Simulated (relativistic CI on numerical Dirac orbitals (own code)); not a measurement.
Inner-shell lines of Ra54+

Calculated at this level of theory: Dirac-Coulomb-Breit CI, KLI orbitals optimised for each configuration, a model potential for QED, unscaled Slater integrals (own radial code, finite nucleus).

Configurations in the expansion (outside the closed core [Ne] 3s2 3d10): 3p⁶4s²4p⁴, 3p⁵4s²4p⁴4d, 3p⁵4s²4p⁴5s, 3p⁵4s²4p⁴5d, 3p⁶4s4p⁵, 3p⁵4s4p⁵5d, 3p⁵4s4p⁵5s. Levels of other configurations are missing.

The table holds the strongest lines. The upper levels have an inner-shell vacancy. Auger decay, open to those above the ionisation limit, is not computed, and radiative decays to configurations outside the model are missing too. Absolute energies can be off by a few tenths of a per cent, so close lines can change order. LS names give the leading component, which can be well under half, for lower levels too. Brackets number the levels in order of energy.

| E (eV) | Upper | Lower | A (s⁻¹) | gA (s⁻¹) |
| --- | --- | --- | --- | --- |
| 3586.7 | 3p⁵4s²4p⁴4d ³D°2 [32] | 3p⁶4s²4p⁴ ³P2 [1] | 5.11e+13 | 2.55e+14 |
| 3591.1 | 3p⁵4s²4p⁴4d ³D°3 [34] | 3p⁶4s²4p⁴ ³P2 [1] | 2.24e+14 | 1.57e+15 |
| 3595.0 | 3p⁵4s²4p⁴4d ¹P°1 [39] | 3p⁶4s²4p⁴ ¹S0 [2] | 1.29e+14 | 3.86e+14 |
| 3595.3 | 3p⁵4s²4p⁴4d ³D°2 [82] | 3p⁶4s²4p⁴ ³P1 [3] | 1.74e+14 | 8.71e+14 |
| 3596.4 | 3p⁵4s²4p⁴4d ¹F°3 [90] | 3p⁶4s²4p⁴ ¹D2 [4] | 2.19e+14 | 1.53e+15 |
| 3597.4 | 3p⁵4s²4p⁴4d ¹P°1 [91] | 3p⁶4s²4p⁴ ¹D2 [4] | 1.37e+14 | 4.10e+14 |
| 3599.9 | 3p⁵4s²4p⁴4d ³D°1 [110] | 3p⁶4s²4p⁴ ³P0 [7] | 2.47e+14 | 7.41e+14 |
| 3600.7 | 3p⁵4s²4p⁴4d ¹P°1 [43] | 3p⁶4s²4p⁴ ¹S0 [2] | 1.08e+14 | 3.23e+14 |
| 3600.8 | 3p⁵4s²4p⁴4d ³D°1 [88] | 3p⁶4s²4p⁴ ³P1 [3] | 1.95e+14 | 5.86e+14 |
| 3601.0 | 3p⁵4s²4p⁴4d ¹D°2 [95] | 3p⁶4s²4p⁴ ¹D2 [4] | 2.01e+14 | 1.01e+15 |
| 3601.1 | 3p⁵4s²4p⁴4d ³P°2 [37] | 3p⁶4s²4p⁴ ³P2 [1] | 1.41e+14 | 7.06e+14 |
| 3607.2 | 3p⁵4s²4p⁴4d ¹P°1 [39] | 3p⁶4s²4p⁴ ³P2 [1] | 8.60e+13 | 2.58e+14 |
| 4272.1 | 3p⁵4s²4p⁴4d ³P°2 [116] | 3p⁶4s²4p⁴ ³P2 [1] | 9.46e+13 | 4.73e+14 |
| 4274.7 | 3p⁵4s²4p⁴4d ³D°1 [121] | 3p⁶4s²4p⁴ ¹S0 [2] | 9.63e+13 | 2.89e+14 |
| 4274.7 | 3p⁵4s²4p⁴4d ³G°3 [151] | 3p⁶4s²4p⁴ ¹D2 [4] | 1.00e+14 | 7.03e+14 |
| 4274.8 | 3p⁵4s²4p⁴4d ³D°3 [119] | 3p⁶4s²4p⁴ ³P2 [1] | 1.03e+14 | 7.19e+14 |
| 4277.3 | 3p⁵4s²4p⁴4d ³D°2 [150] | 3p⁶4s²4p⁴ ³P1 [3] | 6.70e+13 | 3.35e+14 |
| 4289.1 | 3p⁵4s²4p⁴4d ³P°2 [154] | 3p⁶4s²4p⁴ ¹D2 [4] | 6.73e+13 | 3.36e+14 |
| 4781.2 | 3p⁵4s²4p⁴5d ³D°3 [210] | 3p⁶4s²4p⁴ ³P2 [1] | 5.98e+13 | 4.19e+14 |
| 4782.6 | 3p⁵4s²4p⁴5d ³P°2 [216] | 3p⁶4s²4p⁴ ³P2 [1] | 9.96e+13 | 4.98e+14 |
| 4783.5 | 3p⁵4s4p⁵5d ³P1 [327] | 3p⁶4s4p⁵ ³P°2 [5] | 8.27e+13 | 2.48e+14 |
| 4783.6 | 3p⁵4s4p⁵5d ³P2 [328] | 3p⁶4s4p⁵ ³P°2 [5] | 4.93e+13 | 2.46e+14 |
| 4784.3 | 3p⁵4s²4p⁴5d ¹P°1 [223] | 3p⁶4s²4p⁴ ¹S0 [2] | 1.05e+14 | 3.14e+14 |
| 4786.1 | 3p⁵4s4p⁵5d ³D3 [333] | 3p⁶4s4p⁵ ³P°2 [5] | 3.53e+13 | 2.47e+14 |
| 4787.3 | 3p⁵4s²4p⁴5d ¹D°2 [286] | 3p⁶4s²4p⁴ ¹D2 [4] | 6.91e+13 | 3.46e+14 |
| 4787.4 | 3p⁵4s²4p⁴5d ³P°2 [275] | 3p⁶4s²4p⁴ ³P1 [3] | 5.33e+13 | 2.66e+14 |
| 4794.5 | 3p⁵4s4p⁵5d ³D3 [344] | 3p⁶4s4p⁵ ³P°2 [5] | 4.47e+13 | 3.13e+14 |
| 4795.2 | 3p⁵4s4p⁵5d ¹D2 [361] | 3p⁶4s4p⁵ ¹P°1 [6] | 6.94e+13 | 3.47e+14 |
| 4797.8 | 3p⁵4s²4p⁴5d ³D°3 [297] | 3p⁶4s²4p⁴ ¹D2 [4] | 5.35e+13 | 3.74e+14 |
| 4798.4 | 3p⁵4s²4p⁴5d ¹D°2 [299] | 3p⁶4s²4p⁴ ¹D2 [4] | 5.15e+13 | 2.57e+14 |
| 4803.8 | 3p⁵4s²4p⁴5d ³D°3 [226] | 3p⁶4s²4p⁴ ³P2 [1] | 3.44e+13 | 2.41e+14 |
| 5493.1 | 3p⁵4s²4p⁴5d ³F°2 [457] | 3p⁶4s²4p⁴ ¹D2 [4] | 4.83e+13 | 2.41e+14 |
| 5495.0 | 3p⁵4s²4p⁴5d ³P°2 [421] | 3p⁶4s²4p⁴ ³P2 [1] | 5.62e+13 | 2.81e+14 |
| 5495.2 | 3p⁵4s²4p⁴5d ³D°3 [422] | 3p⁶4s²4p⁴ ³P2 [1] | 4.67e+13 | 3.27e+14 |
| 5498.6 | 3p⁵4s4p⁵5d ³P2 [490] | 3p⁶4s4p⁵ ³P°2 [5] | 5.92e+13 | 2.96e+14 |

Time and hardware: the run behind this needed 1.3 s (wall time) on one thread (processor not recorded).
